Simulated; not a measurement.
Basis sets compared for Si₄C. Charge 0, multiplicity 1. Geometry B3LYP-D4/def2-SVP. The program on 4 threads of Arm Neoverse V1 on a shared host; times are rough, and most runs start from earlier orbitals.

```csv
atom,x (Å),y (Å),z (Å)
Si1,-1.617,0.065,-0.029
Si2,1.208,-1.340,-0.706
Si3,-0.103,1.926,-0.189
Si4,0.008,-0.920,1.334
C5,0.504,0.268,-0.409
```

B3LYP takes the VWN-RPA correlation. The structure comes from a short search, and lower isomers may exist.

Binding counts from free atoms (Si triplet, C triplet) in the same basis, without a counterpoise term.

| level | functions | energy (Eh) | HOMO (eV) | LUMO (eV) | binding per atom (eV) | wall time |
| --- | --- | --- | --- | --- | --- | --- |
| PBE-D4/def2-SVP | 86 | -1194.9643 | -5.56 | -3.72 | 3.90 | 0.8 s |
| PBE-D4/def2-TZVP (with forces) | 179 | -1195.4090 | -5.48 | -3.65 | 3.93 | 1.9 s |
| r2SCAN-D4/def2-TZVP | 179 | -1195.8869 | -5.67 | -3.64 | 3.75 | 4 s |
| B3LYP-D4/6-31G | 61 | -1195.8870 | -6.21 | -3.24 | 3.09 | 0.7 s |
| B3LYP-D4/def2-TZVP | 179 | -1196.0964 | -6.02 | -3.06 | 3.64 | 2.6 s |
| PBE0-D4/def2-SVP | 86 | -1195.0515 | -6.39 | -3.09 | 3.72 | 0.95 s |
| PBE0-D4/def2-TZVP | 179 | -1195.4938 | -6.28 | -3.00 | 3.76 | 2.4 s |

**Question.** Estimate the rows for PBE-D4/def2-TZVPD, r2SCAN-D4/def2-TZVPD, PBE0-D4/def2-TZVPD.

**Answer.** 
```
               level  functions  energy (Eh)  HOMO (eV)  LUMO (eV)  binding per atom (eV)  wall time
   PBE-D4/def2-TZVPD        209   -1195.4098      -5.49      -3.67                   3.93      2.3 s
r2SCAN-D4/def2-TZVPD        209   -1195.8875      -5.67      -3.65                   3.75      5.5 s
  PBE0-D4/def2-TZVPD        209   -1195.4945      -6.28      -3.01                   3.76      3.1 s
```
